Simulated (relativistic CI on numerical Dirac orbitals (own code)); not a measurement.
**Slater and spin-orbit integrals, Bk¹⁷⁺**

Computed by Dirac-Coulomb-Breit CI, orbitals from a KLI potential per configuration, model QED, unscaled Slater integrals (own radial code, finite nucleus).

Slater integrals F^k, G^k are unscaled and averaged over j, outside the closed core [Xe] 4f14; ζ comes from projecting the Hamiltonian with its Breit term on Σ l·s of the shell.

- 5d¹⁰6s6p: G^1(6s,6p) = 106420, ζ(6p) = 137920 cm⁻¹; <r>(6s) = 1.114, <r^2>(6s) = 1.374, <r>(6p) = 1.238, <r^2>(6p) = 1.701 (bohr units).
- 5d¹⁰6s5f: G^3(6s,5f) = 50295, ζ(5f) = 5209.7 cm⁻¹; <r>(6s) = 1.116, <r^2>(6s) = 1.381, <r>(5f) = 0.8773, <r^2>(5f) = 0.875 (bohr units).
- 5d¹⁰6s6d: G^2(6s,6d) = 56157, ζ(6d) = 13845 cm⁻¹; <r>(6s) = 1.112, <r^2>(6s) = 1.371, <r>(6d) = 1.419, <r^2>(6d) = 2.242 (bohr units).

Averages of the first 10 configurations, taken without configuration mixing, which lowers the lowest level and can move excited configurations by several eV; other configurations of the list can lie among them:

```json
{"Configuration": "5d¹⁰6s²", "Parity": "even", "States": "1", "Average energy above the lowest level (eV)": "0.8"}
{"Configuration": "5d¹⁰6s6p", "Parity": "odd", "States": "12", "Average energy above the lowest level (eV)": "45.1"}
{"Configuration": "5d¹⁰6s5f", "Parity": "odd", "States": "28", "Average energy above the lowest level (eV)": "26.6"}
{"Configuration": "5d¹⁰6s6d", "Parity": "even", "States": "20", "Average energy above the lowest level (eV)": "101.1"}
{"Configuration": "5d⁹6s²5f", "Parity": "odd", "States": "140", "Average energy above the lowest level (eV)": "138.6"}
{"Configuration": "5d¹⁰6s6f", "Parity": "odd", "States": "28", "Average energy above the lowest level (eV)": "154.8"}
{"Configuration": "5d¹⁰5f6d", "Parity": "odd", "States": "140", "Average energy above the lowest level (eV)": "127.1"}
{"Configuration": "5d¹⁰6p6d", "Parity": "odd", "States": "60", "Average energy above the lowest level (eV)": "147.7"}
{"Configuration": "5d¹⁰6s6g", "Parity": "even", "States": "36", "Average energy above the lowest level (eV)": "203.4"}
{"Configuration": "5d¹⁰5f²", "Parity": "even", "States": "91", "Average energy above the lowest level (eV)": "54.4"}
```

Cost: the calculation behind this took 4 s (wall time) on one thread of Intel Xeon Platinum 8488C (Sapphire Rapids). The host was shared, so the time is rough.
